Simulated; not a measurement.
Problem. Name a neutral molecule of C, O, Si and H with HOMO–LUMO gap (PBE0/def2-TZVPP) between 7.25 and 7.55 eV and HOMO–LUMO gap (PBE/def2-TZVPP) between 5.05 and 5.35 eV (PBE0-D4/def2-TZVP geometry).

Solution. `C=C[SiH](O)O` (7.47 eV, 5.32 eV); `C=C[SiH2]O` (7.49 eV, 5.34 eV); `C=C[SiH](C)O` (7.44 eV, 5.29 eV); `C=C[Si](O)(O)C=C` (7.41 eV, 5.23 eV); `C=CC[SiH](OC)OC` (7.26 eV, 5.13 eV); `C=C[SiH](C)O[SiH3]` (7.46 eV, 5.32 eV). Other molecules can fit too; these were computed, each in one conformer that needn't be the lowest.

Wall-clock times of runs on species here: PBE0-D4/def2-TZVP vibrational analysis (4 runs), 2.1 to 7.6 min each. They ran on 2 to 4 threads of Arm Neoverse V2 (where recorded), plus one NVIDIA H100 GPU for one of the runs. Some shared hosts and GPUs; development build.
